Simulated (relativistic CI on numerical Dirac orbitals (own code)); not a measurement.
## Inner-shell lines of La³²⁺

These numbers are calculated, not measured: Dirac-Coulomb-Breit CI, KLI orbitals optimised for each configuration, model QED (radiative potential, 1s self-energy scaled to tabulated hydrogen-like ionisation energies), valence Slater integrals scaled by 0.85 (own radial code, finite nucleus).

Configurations in the expansion (outside the closed core 1s2 2p6 3s2 3p6): 2s2.3d7, 2s.3d7.4p. Levels of other configurations are missing.

The table holds the strongest lines. The upper levels have an inner-shell vacancy. Auger decay, open to those above the ionisation limit, is not computed, and radiative decays to configurations outside the model are missing too. Absolute energies can be off by a few tenths of a per cent, and at this charge the scaling can make term splittings too narrow, so close lines can change order. LS names give the leading component, which can be well under half, for lower levels too. Brackets number the levels in order of energy.

| λ (Å) | Upper | Lower | A (s⁻¹) | gA (s⁻¹) |
| --- | --- | --- | --- | --- |
| 1.93031 | 2s.3d7.4p 4G°_11/2 [21] | 2s2.3d7 4F_9/2 [1] | 2.42e+13 | 2.90e+14 |
| 1.92975 | 2s.3d7.4p 4D°_7/2 [27] | 2s2.3d7 2D_5/2 [3] | 2.23e+13 | 1.78e+14 |
| 1.92901 | 2s.3d7.4p 2H°_11/2 [37] | 2s2.3d7 2G_9/2 [5] | 2.00e+13 | 2.39e+14 |
| 1.92887 | 2s.3d7.4p 2I°_13/2 [43] | 2s2.3d7 2H_11/2 [9] | 2.70e+13 | 3.78e+14 |
| 1.92787 | 2s.3d7.4p 2G°_9/2 [59] | 2s2.3d7 2G_7/2 [10] | 1.86e+13 | 1.86e+14 |
| 1.92721 | 2s.3d7.4p 2I°_11/2 [104] | 2s2.3d7 2H_9/2 [14] | 2.02e+13 | 2.43e+14 |
| 1.9209 | 2s.3d7.4p 4F°_9/2 [44] | 2s2.3d7 4F_9/2 [1] | 2.52e+13 | 2.52e+14 |
| 1.9207 | 2s.3d7.4p 4D°_7/2 [47] | 2s2.3d7 4F_9/2 [1] | 3.67e+13 | 2.94e+14 |
| 1.91992 | 2s.3d7.4p 2G°_9/2 [112] | 2s2.3d7 2G_9/2 [5] | 1.52e+13 | 1.52e+14 |
| 1.91972 | 2s.3d7.4p 4H°_13/2 [128] | 2s2.3d7 2H_11/2 [9] | 1.08e+13 | 1.51e+14 |
| 1.91967 | 2s.3d7.4p 2G°_9/2 [129] | 2s2.3d7 2H_11/2 [9] | 2.66e+13 | 2.66e+14 |
| 1.91965 | 2s.3d7.4p 2F°_7/2 [115] | 2s2.3d7 2G_9/2 [5] | 3.57e+13 | 2.85e+14 |
| 1.91964 | 2s.3d7.4p 4G°_11/2 [130] | 2s2.3d7 2H_11/2 [9] | 1.34e+13 | 1.61e+14 |
| 1.91931 | 2s.3d7.4p 2F°_7/2 [82] | 2s2.3d7 2D_5/2 [3] | 2.30e+13 | 1.84e+14 |
| 1.9193 | 2s.3d7.4p 4G°_11/2 [188] | 2s2.3d7 2H_9/2 [14] | 1.35e+13 | 1.62e+14 |
| 1.91925 | 2s.3d7.4p 2H°_9/2 [145] | 2s2.3d7 2G_7/2 [10] | 2.60e+13 | 2.60e+14 |
| 1.91877 | 2s.3d7.4p 6G°_11/2 [62] | 2s2.3d7 4F_9/2 [1] | 2.33e+13 | 2.80e+14 |
| 1.91874 | 2s.3d7.4p 2F°_5/2 [167] | 2s2.3d7 2F_5/2 [11] | 3.16e+13 | 1.90e+14 |
| 1.91873 | 2s.3d7.4p 2D°_5/2 [220] | 2s2.3d7 2D_5/2 [18] | 2.60e+13 | 1.56e+14 |
| 1.91862 | 2s.3d7.4p 2D°_5/2 [156] | 2s2.3d7 2G_7/2 [10] | 2.96e+13 | 1.78e+14 |
| 1.91859 | 2s.3d7.4p 2F°_7/2 [169] | 2s2.3d7 2F_5/2 [11] | 2.14e+13 | 1.71e+14 |
| 1.91856 | 2s.3d7.4p 2F°_7/2 [221] | 2s2.3d7 2D_5/2 [18] | 2.76e+13 | 2.21e+14 |
| 1.91856 | 2s.3d7.4p 2G°_7/2 [157] | 2s2.3d7 2G_7/2 [10] | 1.91e+13 | 1.53e+14 |
| 1.91855 | 2s.3d7.4p 2I°_13/2 [143] | 2s2.3d7 2H_11/2 [9] | 3.02e+13 | 4.22e+14 |
| 1.91841 | 2s.3d7.4p 4F°_7/2 [180] | 2s2.3d7 4F_5/2 [12] | 2.79e+13 | 2.23e+14 |
| 1.91825 | 2s.3d7.4p 2G°_9/2 [207] | 2s2.3d7 2F_7/2 [17] | 1.62e+13 | 1.62e+14 |
| 1.91818 | 2s.3d7.4p 2G°_7/2 [199] | 2s2.3d7 2H_9/2 [14] | 2.59e+13 | 2.07e+14 |
| 1.91816 | 2s.3d7.4p 2H°_9/2 [200] | 2s2.3d7 2H_9/2 [14] | 2.83e+13 | 2.83e+14 |
| 1.91806 | 2s.3d7.4p 2F°_7/2 [210] | 2s2.3d7 2F_7/2 [17] | 2.15e+13 | 1.72e+14 |
| 1.91793 | 2s.3d7.4p 2H°_11/2 [201] | 2s2.3d7 2H_9/2 [14] | 2.72e+13 | 3.27e+14 |
| 1.91793 | 2s.3d7.4p 2F°_5/2 [227] | 2s2.3d7 2D_3/2 [19] | 3.00e+13 | 1.80e+14 |
| 1.91789 | 2s.3d7.4p 4G°_11/2 [135] | 2s2.3d7 2G_9/2 [5] | 1.30e+13 | 1.56e+14 |
| 1.91779 | 2s.3d7.4p 2G°_9/2 [136] | 2s2.3d7 2G_9/2 [5] | 1.61e+13 | 1.61e+14 |
| 1.91775 | 2s.3d7.4p 2H°_11/2 [155] | 2s2.3d7 2H_11/2 [9] | 1.99e+13 | 2.39e+14 |
| 1.91766 | 2s.3d7.4p 2G°_9/2 [214] | 2s2.3d7 2F_7/2 [17] | 2.08e+13 | 2.08e+14 |

Timing: the run behind this took 0.37 s (wall time) on one thread (processor not recorded).
